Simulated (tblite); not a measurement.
C6H10GaNO.
Atom-mapped SMILES: `[CH:1]#[C:2][Ga@H-:3]([N+:4]#[C:5][CH3:6])[O:7][CH2:8][CH3:9]` (hydrogens: H10 on C1; H11 on Ga3; H12, H13, H14 on C6; H15, H16 on C8; H17, H18, H19 on C9)
Bond orders are those of one Lewis drawing.

Computed with GFN2-xTB (tblite), gas phase: L-BFGS steps from a force-field or distance-geometry start until the largest atomic force falls under 0.01 eV/Å.

Step 10: E = -708.7038 eV
```
atom  x, y, z in Å  |  force x, y, z in eV/Å
C1      0.8904   -3.9865   -0.9313    0.085  -0.238   0.003
C2      0.5839   -2.8230   -0.8583   -0.060   0.062   0.008
Ga3    -0.3097   -1.1105   -0.9233    0.153   0.139   0.003
N4      1.3935    0.2040   -0.5067    0.141   0.066  -0.031
C5      2.2822    0.8780   -0.2371   -0.127  -0.100  -0.072
C6      3.3931    1.7273    0.0551   -0.046  -0.027   0.000
O7     -1.3134   -0.6937    0.4715   -0.016   0.087  -0.093
C8     -1.9727    0.5557    0.4070   -0.026   0.053   0.000
C9     -3.0162    0.6771    1.5078   -0.012   0.023   0.004
H10     1.2091   -4.9908   -0.9701    0.052  -0.045   0.007
H11    -0.6788   -0.4458   -2.2683    0.041  -0.007   0.004
H12     3.7839    2.1340   -0.8806   -0.014  -0.029   0.071
H13     3.0738    2.5480    0.7008    0.009  -0.070  -0.035
H14     4.1747    1.1528    0.5570   -0.074   0.032  -0.038
H15    -2.4624    0.6871   -0.5735   -0.009   0.036   0.068
H16    -1.2341    1.3688    0.5099   -0.068   0.020   0.043
H17    -2.5467    0.5654    2.4821   -0.005   0.001  -0.003
H18    -3.7749   -0.0945    1.4000    0.031  -0.004  -0.015
H19    -3.4854    1.6559    1.4390   -0.058   0.001   0.074
```

Step 11: E = -708.7092 eV
```
atom  x, y, z in Å  |  force x, y, z in eV/Å
C1      0.8931   -3.9940   -0.9305    0.101  -0.259   0.002
C2      0.5873   -2.8304   -0.8556   -0.102   0.144  -0.005
Ga3    -0.3003   -1.1061   -0.9234    0.089   0.086  -0.014
N4      1.3925    0.2009   -0.5129    0.162   0.079  -0.020
C5      2.2797    0.8758   -0.2402   -0.134  -0.105  -0.071
C6      3.3890    1.7247    0.0544   -0.017  -0.010   0.012
O7     -1.3163   -0.6895    0.4715    0.041   0.107  -0.151
C8     -1.9748    0.5616    0.4082   -0.010   0.019  -0.027
C9     -3.0180    0.6777    1.5099   -0.004   0.029  -0.010
H10     1.2144   -4.9990   -0.9702    0.029   0.007   0.011
H11    -0.6769   -0.4388   -2.2757    0.072  -0.054   0.085
H12     3.7844    2.1332   -0.8761   -0.011  -0.012  -0.011
H13     3.0758    2.5456    0.6998   -0.045  -0.034   0.000
H14     4.1721    1.1553    0.5556   -0.043  -0.034  -0.005
H15    -2.4656    0.6909   -0.5733    0.013   0.049   0.103
H16    -1.2360    1.3765    0.5127   -0.099  -0.020   0.031
H17    -2.5471    0.5652    2.4834   -0.008  -0.003   0.000
H18    -3.7745   -0.0958    1.3996    0.035   0.002  -0.009
H19    -3.4888    1.6554    1.4435   -0.068   0.009   0.076
```

**Question.** Estimate the geometry and energy of step 12. (The exact step hangs on the optimiser's Hessian estimate; all steps are aligned on step 11, rigid shifts and turns removed.)

**Answer.** E = -708.7130 eV, largest force 0.210 eV/Å
```
atom  x, y, z in Å  |  force x, y, z in eV/Å
C1      0.8958   -4.0002   -0.9298    0.074  -0.140   0.009
C2      0.5878   -2.8360   -0.8544   -0.098   0.099  -0.016
Ga3    -0.2895   -1.0993   -0.9227    0.037   0.010  -0.027
N4      1.3926    0.1984   -0.5181    0.098   0.030  -0.037
C5      2.2775    0.8739   -0.2430   -0.060  -0.050  -0.044
C6      3.3854    1.7224    0.0538    0.007   0.005   0.011
O7     -1.3181   -0.6852    0.4686    0.085   0.098  -0.165
C8     -1.9766    0.5661    0.4089   -0.004   0.004  -0.025
C9     -3.0193    0.6786    1.5113   -0.003   0.024  -0.007
H10     1.2189   -5.0051   -0.9699    0.017   0.025   0.013
H11    -0.6747   -0.4358   -2.2796    0.094  -0.072   0.121
H12     3.7844    2.1323   -0.8728   -0.010   0.002  -0.067
H13     3.0763    2.5432    0.6991   -0.084  -0.003   0.029
H14     4.1693    1.1565    0.5544   -0.016  -0.084   0.023
H15    -2.4680    0.6942   -0.5716    0.007   0.066   0.088
H16    -1.2387    1.3814    0.5156   -0.097  -0.018   0.023
H17    -2.5473    0.5651    2.4841   -0.009  -0.006   0.003
H18    -3.7734   -0.0967    1.3989    0.029   0.002  -0.003
H19    -3.4924    1.6554    1.4481   -0.067   0.009   0.070
```

The energy changes by -0.0038 eV. The first-order estimate −F·Δx gives -0.0053 eV and the mean of the old and new forces, exact on a quadratic surface, -0.0038 eV. The step makes an angle of 66° with the force vector and moves no atom by more than 0.013 Å.

The cost below is that of the whole relaxation. The run took 1.5 s on Arm Neoverse N1, one thread, shared host with 64 logical CPUs at a one-minute load of 59.
